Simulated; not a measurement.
Geometry optimisation, UKS B3LYP/STO-3G.

The input (input.yaml):

```yaml
crystal:
  periodic: [false, false, false]
  atoms:
    - { symbol: F, position_ang: [-2.0561, -0.4226, 0.5151] }
    - { symbol: C, position_ang: [-1.5974, -1.0075, -0.5946] }
    - { symbol: Si, position_ang: [0.1652, -0.586, -0.7741] }
    - { symbol: Si, position_ang: [1.333, -1.4179, 1.1247] }
    - { symbol: O, position_ang: [0.5121, 1.0307, -0.9656] }
    - { symbol: Si, position_ang: [0.1513, 2.4888, -0.1978] }
    - { symbol: H, position_ang: [-2.1417, -0.6655, -1.457] }
    - { symbol: H, position_ang: [-1.7238, -2.0611, -0.4775] }
    - { symbol: H, position_ang: [0.7532, -1.2691, -1.9123] }
    - { symbol: H, position_ang: [0.9743, -2.8817, 1.2852] }
    - { symbol: H, position_ang: [0.7828, -0.7307, 2.3775] }
    - { symbol: H, position_ang: [2.7514, -1.2407, 1.0334] }
    - { symbol: H, position_ang: [0.4907, 2.4092, 1.2154] }
    - { symbol: H, position_ang: [-1.3269, 2.7519, -0.3001] }
    - { symbol: H, position_ang: [0.9102, 3.5514, -0.8428] }
magnetization:
  spin_polarized: true
basis:
  gaussian: { orbitals: STO-3G }
hamiltonian:
  xc: b3lyp
relax:
  f_tol: 0.02
  max_steps: 50
```

Command:

```bash
$ dft run input.yaml --threads 1 --pin off --max-ram 2048MiB --backend cpu --events-out ev --progress --plain --runs-dir out
```

Where does it end, and by what steps?

The forces met the threshold. The force dipped under the threshold on the way, but the program's further checks kept it going. Limits of this set-up: minimal basis. After 12 steps the energy has fallen by 0.994 eV; H14 moved furthest, 0.43 Å.

```csv
step,energy less start (eV),largest force component (eV/Å),accepted
0,0.0000,4.271,yes
1,-0.7955,0.910,yes
2,-0.9166,0.383,yes
3,-0.9424,0.373,yes
4,-0.9834,0.236,yes
5,-0.9917,0.086,yes
6,-0.9927,0.031,yes
7,-0.9929,0.016,yes
8,-0.9933,0.025,yes
9,-0.9936,0.055,yes
10,-0.9938,0.038,yes
11,-0.9941,0.032,yes
12,-0.9942,0.018,yes
```

```xyz
15
Properties=species:S:1:pos:R:3
F -2.220 -0.426 0.606
C -1.631 -0.871 -0.606
Si 0.275 -0.590 -0.729
Si 1.291 -1.316 1.178
O 0.650 1.002 -1.202
Si 0.169 2.296 -0.206
H -2.133 -0.368 -1.467
H -1.828 -1.962 -0.733
H 0.713 -1.401 -1.849
H 1.107 -2.744 1.310
H 0.748 -0.690 2.362
H 2.712 -1.055 1.152
H 0.733 2.193 1.128
H -1.273 2.385 -0.075
H 0.665 3.496 -0.840
```

Whether the end is a true minimum wasn't checked by a vibrational analysis.

Run time: 2.7 min on 1 thread of Intel(R) Xeon(R) Processor @ 2.50GHz (Skylake/Cascade Lake), on a shared host, peak memory 0.22 GiB.
